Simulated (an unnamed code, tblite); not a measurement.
Forces on trans-Mn(CN)2(en)2 (C₆H₁₆MnN₆) at its PBE-D4/def2-SVP geometry. Total charge 0; doublet.

The xTB rows come from tblite. Single mean-field runs in def2-TZVP are fitted with def2-universal-jkfit.

GFN1-xTB (tblite), largest force 3.20 eV/Å:

```xyz
29
positions Å, forces eV/Å
C     1.028   -1.478   -0.745    1.552   -2.469   -0.891
C    -1.029    1.477    0.745   -1.673    2.405    0.856
C     2.117    1.929    0.171   -0.174    0.405   -0.051
C     2.582    0.744    1.007    0.222   -0.370    0.055
C    -2.494   -1.416    0.154   -0.133    0.071    0.327
C    -2.209   -1.261   -1.334    0.121   -0.076   -0.328
Mn    0.002    0.001    0.001    0.020    0.009    0.007
N     1.635   -2.452   -1.059   -1.631    2.616    0.846
N    -1.676    2.429    1.047    1.739   -2.557   -0.814
N     1.208    1.436   -0.886    0.177    0.093   -0.392
N     1.393    0.046    1.540    0.012    0.007    0.441
N    -1.197   -1.442    0.865   -0.038   -0.281    0.355
N    -1.399   -0.037   -1.516   -0.121    0.189   -0.401
H     1.751    1.019   -1.656   -0.319    0.396    0.616
H     0.669    2.229   -1.264    0.492   -0.589    0.311
H     2.994    2.481   -0.237   -0.457   -0.326    0.021
H     1.530    2.631    0.799    0.251   -0.327   -0.242
H     3.124    0.016    0.368   -0.243    0.330    0.245
H     3.277    1.085    1.808   -0.465   -0.194   -0.253
H     1.011    0.557    2.349    0.407   -0.346   -0.591
H     1.668   -0.896    1.854   -0.154    0.777   -0.226
H    -0.744   -2.364    0.758   -0.483    0.707    0.043
H    -1.351   -1.276    1.869    0.020   -0.207   -0.754
H    -3.106   -2.328    0.340    0.431    0.358   -0.007
H    -3.058   -0.535    0.524    0.267   -0.379   -0.156
H    -1.602   -2.118   -1.693   -0.248    0.390    0.160
H    -3.160   -1.238   -1.912    0.482    0.161    0.238
H    -1.994    0.805   -1.446    0.383   -0.764   -0.067
H    -0.967   -0.046   -2.450   -0.434   -0.026    0.650
```

GFN2-xTB (tblite), largest force 3.30 eV/Å:

```
C 1.588 -2.482 -0.923
C -1.678 2.433 0.896
C -0.060 0.533 -0.238
C 0.310 -0.382 0.294
C -0.195 -0.132 0.471
C -0.020 0.011 -0.523
Mn 0.011 0.005 0.005
N -1.687 2.695 0.878
N 1.792 -2.638 -0.847
N 0.430 0.422 -0.134
N 0.488 0.092 0.365
N -0.521 -0.308 0.277
N -0.385 -0.209 -0.510
H -0.021 0.191 0.208
H 0.267 -0.180 0.044
H -0.331 -0.243 0.084
H 0.248 -0.323 -0.161
H -0.212 0.343 0.170
H -0.318 -0.122 -0.247
H 0.222 -0.076 -0.155
H -0.015 0.320 0.021
H -0.277 0.215 0.005
H -0.062 -0.191 -0.203
H 0.284 0.304 -0.048
H 0.224 -0.322 -0.206
H -0.239 0.313 0.202
H 0.358 0.060 0.211
H 0.056 -0.341 -0.060
H -0.257 0.012 0.122
```

PBE-D4/def2-TZVP (unnamed code), largest force 0.78 eV/Å:

```
C 0.386 -0.658 -0.139
C -0.425 0.638 0.127
C 0.167 0.327 0.203
C 0.400 0.003 -0.069
C -0.409 0.006 0.005
C -0.170 -0.334 -0.146
Mn 0.022 0.009 0.009
N -0.351 0.593 0.139
N 0.385 -0.575 -0.129
N 0.014 0.104 -0.286
N -0.012 -0.112 0.287
N 0.063 -0.196 0.221
N -0.055 0.200 -0.225
H -0.112 0.074 0.185
H 0.111 -0.182 0.114
H -0.233 -0.164 0.091
H 0.148 -0.196 -0.171
H -0.157 0.190 0.170
H -0.207 -0.082 -0.201
H 0.078 -0.093 -0.190
H -0.061 0.207 -0.099
H -0.098 0.211 0.007
H 0.017 -0.020 -0.218
H 0.183 0.229 -0.048
H 0.167 -0.229 -0.093
H -0.147 0.240 0.097
H 0.252 0.018 0.158
H 0.133 -0.191 0.002
H -0.088 -0.019 0.200
```

Wall times with 29 atoms in the input: PBE-D4/def2-TZVP single point in the unnamed code, 5.5 s on one NVIDIA H100 GPU, with 2 threads of AMD EPYC 7R13. The times give a sense of scale. The hosts and some GPUs were shared, and the unnamed code was a development build.
